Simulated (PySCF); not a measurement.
Compound: Hf(C5H4Me)I3, C6H7HfI3 (singlet state).
Bonds: Hf1–C2, Hf1–C4, Hf1–C5, Hf1–C6, Hf1–C7, Hf1–I15, Hf1–I16, Hf1–I17, C2–C3, C2–C4, C2–C7, C4–C5, C5–C6, C6–C7. Hydrogens: H8, H9, H10 on C3; H11 on C4; H12 on C5; H13 on C6; H14 on C7.

Method: PBE0-D3(BJ)/def2-SVP geometry optimisation, gas phase, def2 core potentials past Kr (PySCF); density fitting, grid level 1; the optimiser is geomeTRIC in internal coordinates, started from a GFN2-xTB structure with every atom displaced at random (about 0.03 Å).

Step 3: E = -31941.5945 eV
```
atom  x, y, z in Å  |  force x, y, z in eV/Å
Hf1    -0.2944   -0.4943   -1.4847   -0.319   0.472  -0.357
C2      0.3629    0.5157    0.7147   -0.069  -0.128  -0.124
C3      1.2713    1.7011    0.7672   -0.111   0.090  -0.036
C4     -1.0602    0.5133    0.6694   -0.065   0.069   0.132
C5     -1.5194   -0.8274    0.6480    0.196  -0.010   0.326
C6     -0.3801   -1.6689    0.6938   -0.070  -0.134  -0.070
C7      0.7753   -0.8479    0.7037    0.142  -0.057   0.335
H8      2.2381    1.4814    0.2881   -0.069   0.032   0.049
H9      1.4628    1.9810    1.8177   -0.003   0.005  -0.067
H10     0.8198    2.5688    0.2588    0.071  -0.061   0.063
H11    -1.7189    1.3819    0.7010    0.166   0.052  -0.121
H12    -2.5622   -1.1473    0.6864    0.078  -0.002  -0.201
H13    -0.4010   -2.7581    0.7193    0.047   0.000  -0.076
H14     1.8121   -1.1945    0.7773   -0.215   0.062  -0.135
I15     2.1992   -0.4188   -2.5683    0.079  -0.044   0.042
I16    -1.4716    1.7530   -2.5908    0.152  -0.262   0.155
I17    -1.5625   -2.5396   -2.7413   -0.012  -0.084   0.084
```

Step 4: E = -31941.6267 eV
```
atom  x, y, z in Å  |  force x, y, z in eV/Å
Hf1    -0.3054   -0.4858   -1.4845    0.038  -0.058  -0.046
C2      0.3674    0.5098    0.7173   -0.091   0.012  -0.075
C3      1.2587    1.7075    0.7670    0.021  -0.055   0.028
C4     -1.0542    0.5175    0.6778    0.040  -0.067   0.075
C5     -1.5111   -0.8240    0.6564    0.002   0.010   0.107
C6     -0.3787   -1.6754    0.6841   -0.015   0.091  -0.003
C7      0.7744   -0.8530    0.7114    0.041  -0.005   0.122
H8      2.2238    1.5024    0.2818   -0.003   0.026   0.046
H9      1.4498    1.9928    1.8150    0.019  -0.008  -0.031
H10     0.7981    2.5678    0.2641   -0.024   0.037  -0.022
H11    -1.6854    1.4064    0.6834    0.047  -0.046  -0.030
H12    -2.5515   -1.1426    0.6527   -0.053  -0.033  -0.105
H13    -0.3943   -2.7636    0.6762   -0.001  -0.033  -0.016
H14     1.8042   -1.1990    0.7537    0.075  -0.030  -0.053
I15     2.2139   -0.4366   -2.5458   -0.030  -0.042   0.052
I16    -1.4468    1.7275   -2.5396   -0.092   0.210  -0.130
I17    -1.5915   -2.5523   -2.7108    0.024  -0.010   0.083
```

Step 5: E = -31941.6366 eV
```
atom  x, y, z in Å  |  force x, y, z in eV/Å
Hf1    -0.3101   -0.4829   -1.4840   -0.035   0.125   0.036
C2      0.3702    0.5075    0.7182   -0.111   0.011  -0.048
C3      1.2575    1.7085    0.7683   -0.010  -0.030   0.018
C4     -1.0527    0.5140    0.6819    0.119  -0.024   0.025
C5     -1.5113   -0.8259    0.6575    0.008   0.009   0.047
C6     -0.3768   -1.6750    0.6817    0.023   0.000  -0.007
C7      0.7782   -0.8547    0.7142    0.000   0.001   0.046
H8      2.2241    1.5110    0.2844    0.008   0.005   0.025
H9      1.4486    1.9940    1.8156    0.014  -0.003  -0.006
H10     0.7923    2.5679    0.2667   -0.013   0.018  -0.011
H11    -1.6745    1.4076    0.6777   -0.024  -0.016  -0.005
H12    -2.5518   -1.1467    0.6306   -0.016  -0.016  -0.051
H13    -0.3896   -2.7637    0.6611   -0.011  -0.012   0.005
H14     1.8090   -1.2019    0.7412    0.036  -0.022  -0.016
I15     2.2070   -0.4509   -2.5253    0.057  -0.036  -0.012
I16    -1.4540    1.7451   -2.5490   -0.021   0.067  -0.057
I17    -1.5947   -2.5544   -2.6805   -0.024  -0.079   0.012
```

Step 6: E = -31941.6404 eV
```
atom  x, y, z in Å  |  force x, y, z in eV/Å
Hf1    -0.3159   -0.4761   -1.4841   -0.027   0.116  -0.014
C2      0.3714    0.5078    0.7186   -0.060   0.001  -0.021
C3      1.2559    1.7104    0.7733    0.018   0.006   0.024
C4     -1.0510    0.5128    0.6859    0.073   0.038  -0.021
C5     -1.5098   -0.8266    0.6581   -0.004   0.004  -0.009
C6     -0.3739   -1.6736    0.6789    0.045  -0.056  -0.010
C7      0.7817   -0.8539    0.7149   -0.019  -0.006  -0.022
H8      2.2261    1.5190    0.2930   -0.022  -0.004   0.014
H9      1.4467    1.9933    1.8220   -0.006  -0.008  -0.020
H10     0.7886    2.5711    0.2740    0.003  -0.001   0.000
H11    -1.6703    1.4085    0.6769   -0.030  -0.032   0.010
H12    -2.5497   -1.1499    0.6111    0.009   0.000  -0.001
H13    -0.3856   -2.7626    0.6490   -0.011   0.005   0.016
H14     1.8134   -1.2027    0.7287   -0.001  -0.002   0.013
I15     2.2103   -0.4681   -2.5212   -0.013  -0.028   0.007
I16    -1.4591    1.7593   -2.5629    0.027  -0.035   0.004
I17    -1.6075   -2.5690   -2.6558    0.019   0.002   0.031
```

Problem. Estimate the geometry and energy of step 7. (The exact step hangs on the optimiser's Hessian estimate; all steps are aligned on step 6, rigid shifts and turns removed.)

Solution. E = -31941.6415 eV, largest force 0.103 eV/Å
```
atom  x, y, z in Å  |  force x, y, z in eV/Å
Hf1    -0.3185   -0.4706   -1.4850   -0.012   0.103  -0.002
C2      0.3707    0.5094    0.7172   -0.009  -0.008  -0.003
C3      1.2550    1.7114    0.7766    0.005   0.011   0.008
C4     -1.0504    0.5133    0.6858    0.023   0.003  -0.022
C5     -1.5074   -0.8269    0.6568   -0.022  -0.004  -0.020
C6     -0.3713   -1.6737    0.6764    0.028  -0.027  -0.004
C7      0.7826   -0.8524    0.7128   -0.006  -0.009  -0.034
H8      2.2260    1.5203    0.2995    0.003  -0.007  -0.008
H9      1.4447    1.9908    1.8255   -0.008   0.001   0.010
H10     0.7899    2.5742    0.2787    0.002  -0.004   0.000
H11    -1.6728    1.4064    0.6782   -0.029  -0.012   0.009
H12    -2.5465   -1.1515    0.6039    0.004   0.003   0.015
H13    -0.3834   -2.7626    0.6449   -0.005   0.007   0.015
H14     1.8144   -1.2012    0.7233   -0.001   0.008   0.020
I15     2.2059   -0.4795   -2.5229    0.002  -0.021   0.000
I16    -1.4581    1.7623   -2.5715    0.022  -0.031   0.011
I17    -1.6095   -2.5703   -2.6401    0.004  -0.013   0.007
```

The energy changes by -0.0012 eV. The first-order estimate −F·Δx gives -0.0019 eV and the mean of the old and new forces, exact on a quadratic surface, -0.0013 eV. The step makes an angle of 71° with the force vector and moves no atom by more than 0.016 Å.

The cost below is that of the whole optimisation. On one thread, Arm Neoverse V1 (aarch64), shared host with 32 logical CPUs at a one-minute load of 26, this took 15 min and 1.5 GiB of memory at its peak.
